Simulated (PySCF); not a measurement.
## Frontier orbitals and the lowest excitations

Compound: In(OCMe2)Me3, C₆H₁₅InO.
Cartesian coordinates in Å at the PBE0-D3(BJ)/def2-SVP level; atoms count from 1:
```xyz
23
C6H15InO angstrom
In     0.6682    0.0604   -1.4073
O      0.5741    0.0253    1.0128
C     -0.3966   -0.0429    1.7488
C     -0.2157   -0.0810    3.2341
C     -1.7913   -0.0921    1.1991
H     -0.7619    0.7564    3.6970
H     -0.6601   -1.0061    3.6358
H      0.8484   -0.0295    3.4929
H     -1.8788   -0.9649    0.5340
H     -1.9567    0.7959    0.5694
H     -2.5597   -0.1423    1.9804
C      2.8374    0.1334   -1.5412
H      3.1613    0.0583   -2.5914
H      3.2891   -0.7036   -0.9876
H      3.2309    1.0761   -1.1321
C     -0.4978    1.9005   -1.6139
H     -1.5660    1.7054   -1.7979
H     -0.1165    2.5050   -2.4518
H     -0.4064    2.5159   -0.7038
C     -0.3552   -1.8560   -1.6832
H      0.0161   -2.3603   -2.5891
H     -1.4441   -1.7342   -1.7933
H     -0.1614   -2.5302   -0.8332
```

Level of theory: TDDFT PBE0/def2-SVPD, vertical, gas phase, core orbitals frozen in the response, def2 core potentials past Kr in PySCF 2.14.0, density-fitted response routines. Spin–orbit coupling is left out.

Frontier orbitals with the atoms that hold most of them (Löwdin shares over 4%, at most four atoms; ? is withheld):

```json
{"orbital": "HOMO-3", "ε (eV)": "-9.82", "atoms": "In1 18%, O2 15%, C12 13%, C16 12%"}
{"orbital": "HOMO-2", "ε (eV)": "-8.32", "atoms": "O2 49%, C3 9%, C4 9%, C5 8%"}
{"orbital": "HOMO-1", "ε (eV)": "-6.49", "atoms": "?"}
{"orbital": "HOMO", "ε (eV)": "-6.45", "atoms": "C12 36%, In1 19%, C20 13%, C16 8%"}
{"orbital": "LUMO", "ε (eV)": "-1.48", "atoms": "?"}
{"orbital": "LUMO+1", "ε (eV)": "-0.02", "atoms": "In1 37%, C4 9%, C5 7%, C3 4%"}
{"orbital": "LUMO+2", "ε (eV)": "0.44", "atoms": "In1 30%, C4 14%, H6 7%, H7 7%"}
```

(1) Give the leading atoms of the HOMO-1.

(2) Which atoms hold the LUMO, and with what shares?

(3) The HOMO–LUMO gap is 4.97 eV. Where does the response calculation put the lowest singlet, and from which orbitals?

(4) Give energy, strength and leading configuration of S1, S2 and S3, and follow the Löwdin shares of the leading atoms from the occupied to the empty orbital.

## Answers

(1) C16 (bonded to In and 3 H) 30%; C20 (bonded to In and 3 H) 25%; In1 (bonded to 3 C and O) 18%; H19 (bonded to C) 4%. By element: carbon 55% or more, indium 18%, hydrogen 4% or more.

(2) C3 (bonded to 2 C and O) 41%; O2 (bonded to C and In) 30%; C4 (bonded to C and 3 H) 8%; C5 (bonded to C and 3 H) 7%. By element: carbon 56% or more, oxygen 30%.

(3) S1 is at 4.03 eV (f = 0.0017), 0.94 eV below the gap, made of HOMO→LUMO (98%). 

(4) 
- S1 (4.03 eV, f 0.0017), HOMO→LUMO (98%): C12 36% → at most 8%, In1 19% → at most 8%, C3 at most 8% → 41%, O2 at most 8% → 30%
- S2 (4.06 eV, f 0.014), HOMO-1→LUMO (100%): C16 30% → at most 8%, C20 25% → at most 8%, C3 at most 5% → 41%, O2 at most 5% → 30%
- S3 (4.70 eV, f 0.0001), HOMO-2→LUMO (93%): O2 49% → 30%, C3 9% → 41%

Orbitals of the list HOMO-3 to LUMO+2 that lie within 0.01 eV of each other are written together with a slash and their weights summed (≥ marks a lower bound); for degenerate orbitals outside that list single weights are arbitrary.

Löwdin shares depend on the basis, the more so with diffuse functions.

One conformer stands for the species.

Timing: the TDDFT PBE0/def2-SVPD run behind this (23 atoms in its input) took 89 s (wall time) on one thread of Intel Xeon 6975P-C, with a peak memory of 1.5 GiB. The host was shared with other jobs, which can slow a run.
